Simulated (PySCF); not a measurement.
## Telling isomers of C8H11P apart by NMR

One conformer, averaged over atoms made equivalent by symmetry, fast rotation or ring inversion, in vacuum, relativity neglected. GIAO PBE0/pcSseg-1 shieldings; PBE0-D3(BJ)/def2-SVP structure; PySCF.

δ = σ(ref) − σ, references computed at the same level: 1H, 13C vs TMS. Splittings of carbon signals by F and P are missing where no couplings were computed. Where no couplings were computed, multiplicities follow the n + 1 count of equivalent neighbours, and m marks all less simple cases (inequivalent or close neighbours, rings, F or P nearby). Shifts are as computed. Against solution values, carbons near 30 ppm lie about +2 ppm off and those near 130 ppm about +5 ppm (rms about the fit 1.9 ppm; single classes can miss by 10 ppm). Of 1328 compounds with measured shifts, 309 miss one by over three times the rms of a fit or turn the order of signals round; such compounds aren't used in these exercises. Signals without a measured value on file couldn't be tested in this way; 1H shifts scatter by 0.2 ppm about their fit, and single ones miss by 0.5 ppm.

(1) Tabulate the signals of `CCc1ccc(C)cp1`, `CCc1ccpc(C)c1`, `C=CP1C=CC(C)C=C1`, `C=Cc1c[pH]c(C)c1C`, `CC(C)c1ccccp1` and their relative energies.

(2) What is the quickest way to tell CCc1ccc(C)cp1 from CC(C)c1ccccp1?

(3) What is the quickest way to tell CCc1ccpc(C)c1 from C=CP1C=CC(C)C=C1?

(4) What is the quickest way to tell C=CP1C=CC(C)C=C1 from CC(C)c1ccccp1?

## Answers

(1) 
| SMILES | carbon types | δC | δH | E rel. (kcal/mol) |
| --- | --- | --- | --- | --- |
| CCc1ccc(C)cp1 | 2×C 3×CH 1×CH2 2×CH3 | 184.5, 164.1, 145.7, 139.6, 136.2, 36.0, 26.7, 23.9 | 8.59 (m, 1H), 7.79 (m, 1H), 7.41 (m, 1H), 2.83 (m, 2H), 2.51 (s, 3H), 1.22 (t, 3H) | 0.0 |
| CCc1ccpc(C)c1 | 2×C 3×CH 1×CH2 2×CH3 | 179.5, 164.8, 151.9, 140.9, 137.3, 35.8, 26.7, 21.2 | 8.79 (m, 1H), 7.77 (m, 1H), 7.68 (m, 1H), 2.78 (m, 3H), 2.57 (q, 2H), 1.17 (t, 3H) | 0.0 |
| C=CP1C=CC(C)C=C1 | 6×CH 1×CH2 1×CH3 | 149.0, 143.9, 140.9, 132.4, 36.2, 23.8 | 6.51 (m, 1H), 6.29 (m, 2H), 6.27 (m, 1H), 6.05 (m, 1H), 5.99 (m, 2H), 2.82 (m, 1H), 1.02 (d, 3H) | 38.5 |
| C=Cc1c[pH]c(C)c1C | 3×C 2×CH 1×CH2 2×CH3 | 159.0, 149.6, 144.8, 140.9, 127.8, 123.5, 15.2, 15.2 | 6.72 (m, 1H), 6.71 (m, 1H), 5.92 (m, 1H), 5.47 (m, 1H), 5.45 (m, 1H), 2.15 (m, 3H), 2.07 (s, 3H) | 29.1 |
| CC(C)c1ccccp1 | 1×C 5×CH 2×CH3 | 195.4, 164.8, 138.8, 136.8, 134.5, 45.1, 30.6 | 8.98 (m, 1H), 7.83 (m, 1H), 7.72 (m, 1H), 7.50 (m, 1H), 2.67 (m, 1H), 1.46 (d, 6H) | 2.4 |

Energies are electronic energies at PBE0/pcSseg-1 on these geometries, without zero-point or thermal terms, each for the one conformer computed, which needn't be the lowest.

(2) Count the carbon signals: 8 against 7. The first has an sp3 CH2 on an aromatic ring at 36.0 ppm, the second an sp3 CH on an aromatic ring at 45.1 ppm. Their most deshielded carbons lie at 184.5 and 195.4 ppm.

(3) Count the carbon signals: 8 against 6. The first has a ring carbon next to a ring phosphorus (C) at 179.5 ppm, the second a terminal =CH2 carbon at 140.9 ppm. Their most deshielded carbons lie at 179.5 and 149.0 ppm. In the proton spectra the most deshielded non-exchanging signals are 8.79 (m, 1H) and 6.51 (m, 1H).

(4) Count the carbon signals: 6 against 7. The first has a terminal =CH2 carbon at 140.9 ppm, the second a ring carbon next to a ring phosphorus (C) at 195.4 ppm. Their most deshielded carbons lie at 149.0 and 195.4 ppm. In the proton spectra the most deshielded non-exchanging signals are 6.51 (m, 1H) and 8.98 (m, 1H).

Time and hardware: 5 timed runs behind this (PBE0/pcSseg-1 NMR shielding; inputs of 20 atoms) needed 37 to 72 s of wall time each (median 50 s), on one thread of Arm Neoverse V1 (where recorded). Some hosts were shared, so the times are rough.
